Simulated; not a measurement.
Values are calculated unless marked as measured or tabulated.
Question: These are the eigenvalues of the occupied orbitals of an atom or ion with whole-number occupations (eV). Level of theory: scalar-relativistic Kohn-Sham, PBEsol, spin-polarised, spherical densities, finite nucleus; Fermi nuclear charge, rms radius of each element as measured or else 0.836 A^(1/3) + 0.57 fm (a radial shooting solver on a logarithmic mesh with Libxc functionals).

| orbital | eigenvalue |
|---|---|
| 1s up | -150998.7 |
| 1s down | -150981.0 |
| 2s up | -35706.79 |
| 2s down | -35693.57 |
| 2p up | -30329.34 |
| 2p down | -30311.50 |
| 3s up | -14283.89 |
| 3s down | -14230.05 |
| 3p up | -12746.92 |

Which element is it, and in what charge state? The configuration may be excited. Open shells, if any, are filled with parallel spins first.

Answer: Z = 100, fermium, charge +85: Fm85+ in [Ne] 3s2 3p3. The list shows which subshells hold electrons but not how many an open one holds; the 1s level, -5549.1 hartree, gives Z - s = 105.3 by -(Z - s)^2/2, which with screening and relativity narrows Z to a few neighbours, and the depths of the outer levels then fix element, charge and occupations together.

The run behind this took 0.11 s on one thread (processor not recorded).
